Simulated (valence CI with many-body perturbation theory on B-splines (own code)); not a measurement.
The numbers below are computed, except where a source is named.
## Hyperfine factors and g values of Mt⁶⁺

Level of theory: configuration interaction combined with many-body perturbation theory (CI+MBPT): three valence electrons over a frozen Dirac-Fock core [Rn] 5f14, radial functions for each j: 9 s, 9 p, 10 d, 8 f, 5 g, 3 h, 1 i, with the one-electron correlation potential Σ1, the two-electron term Σ2, the three-electron term Σ3, Breit, model QED; selected CI, second order for the rest, scaled by the run's own slope (own B-spline code, finite nucleus).

No measured spectrum was set against this ion. As an estimate, terms of the open shell hold to 2 to 4 % of their energy, and close levels can change places; different configurations can be misplaced against each other by 1,000 to 8,000 cm⁻¹. Core correlation moves these levels by up to 18000 cm⁻¹, and in measured spectra 5 to 20 % of such shifts remained as error; rates that hang on mixing are uncertain with them. The start configuration was taken from a lighter ion of the sequence.

A/g_I is the dipole constant over the nuclear g factor μ/I (μ in nuclear magnetons, uniformly magnetised nucleus), B/Q the quadrupole constant per barn. Both hold the static response of the core; the bare values leave it out. Large factors of s and p1/2 electrons are usually good to 5 to 10 %; those of open d and f shells near neutrality can be off by tens of per cent, and small factors of p3/2, d and f electrons come from cancelling terms and can be off by a factor of two or in sign, in half-filled shells by more. B is blank for J = 1/2, where it vanishes, and for nearly pure S terms. Energies count from the lowest level.

Levels are named by their leading jj configuration (3d3/2^4 stands for four electrons in 3d with j = 3/2), which in mixed levels can hold well under half, so a name can repeat and another be missing. Letters in brackets count levels of one name in rising energy.

```
                        Level  E (cm⁻¹)      g  A/g_I (MHz)  A/g_I bare  B/Q (MHz/b)  B/Q bare
              (6d3/2^3) J=3/2       0.0  0.640         4070        3260        -2470     -2200
    (6d3/2^2 6d5/2) J=5/2 [a]     18816  1.050          796        1950        -1440     -1420
        (6d3/2^2 6d5/2) J=3/2     23933  1.226        -1880        1060         -346      -336
        (6d3/2^2 6d5/2) J=7/2     26258  1.089         73.3        1900          565      58.2
        (6d3/2^2 6d5/2) J=1/2     27324  1.765        -3290        -429                       
        (6d3/2^2 6d5/2) J=9/2     27937  1.079          181        2220         2360      1410
    (6d3/2^2 6d5/2) J=5/2 [b]     42837  1.388        -2200        1370         3450      2580
    (6d3/2 6d5/2^2) J=7/2 [a]     45614  1.067          628        1470         -148      -115
        (6d3/2 6d5/2^2) J=9/2     48707  1.138         -146        1590          907       529
    (6d3/2 6d5/2^2) J=3/2 [a]     51457  1.164        -3480        -371        -2530     -2110
        (6d3/2 6d5/2^2) J=1/2     51617  1.571          818        2900                       
       (6d3/2 6d5/2^2) J=11/2     56980  1.091          260        1820         5700      4890
    (6d3/2 6d5/2^2) J=5/2 [a]     58177  1.156          999        1510         3180      2910
    (6d3/2 6d5/2^2) J=5/2 [b]     58512  1.119         9830       10700         -258      -256
    (6d3/2 6d5/2^2) J=7/2 [b]     62940  1.113         -139        1760         1490      1170
           (6d3/2^2 7s) J=3/2     65057  0.498       -37600      -33700        -42.3      6.01
    (6d3/2 6d5/2^2) J=3/2 [b]     71873  1.098        -1010        1250         1430      1320
           (6d3/2^2 7s) J=5/2     72031  1.046        25900       24700         27.5     -55.2
              (6d5/2^3) J=9/2     74090  1.136          873        1960          876       832
           (6d3/2^2 7s) J=1/2     84483  2.444       174000      163000                       
              (6d5/2^3) J=3/2     87416  0.903         2620        2720         1950      1920
   (6d3/2 6d5/2 7s) J=7/2 [a]     88868  1.227        26000       25100         1190       706
              (6d5/2^3) J=5/2     92151  1.161         2620        3840          795       780
   (6d3/2 6d5/2 7s) J=5/2 [a]     94838  1.185         5720        6960         -110      -540
   (6d3/2 6d5/2 7s) J=3/2 [a]     98028  1.599        36400       34800         2210      1690
       (6d3/2 6d5/2 7s) J=9/2     99715  1.253        23700       23400         4870      3760
   (6d3/2 6d5/2 7s) J=5/2 [b]    103790  1.152        13800       13900         -800      -606
   (6d3/2 6d5/2 7s) J=3/2 [b]    107350  1.001       -12200      -10300        -1760     -1720
   (6d3/2 6d5/2 7s) J=7/2 [b]    108100  0.963       -19400      -16000         5320      4860
       (6d3/2 6d5/2 7s) J=1/2    114860  0.994       -35700      -33800                       
           (6d5/2^2 7s) J=9/2    121140  1.191        24700       23200         4320      4030
           (6d5/2^2 7s) J=5/2    126800  1.312        41400       38700        -1520     -1440
           (6d5/2^2 7s) J=7/2    129600  1.079       -21900      -18600         3050      2610
           (6d5/2^2 7s) J=3/2    136970  1.192       -34900      -28900        -1310     -1350
        (6d3/2^2 7p1/2) J=5/2    146910  0.737        16600       15800          124      25.9
           (6d5/2^2 7s) J=1/2    150170  1.897       214000      194000                       
           (6d3/2 7s^2) J=3/2    154900  0.806        -1690        -261         3010      2920
        (6d3/2^2 7p1/2) J=3/2    155640  0.748        -8920       -7540          200       331
        (6d3/2^2 7p1/2) J=1/2    167560  0.677        65400       60200                       
(6d3/2 6d5/2 7p1/2) J=7/2 [a]    174920  1.020         9450        9930          788       497
```

Run time: the run behind this took 2.9 min on one thread of Intel Xeon at 2.3 GHz. The host was shared with other jobs.
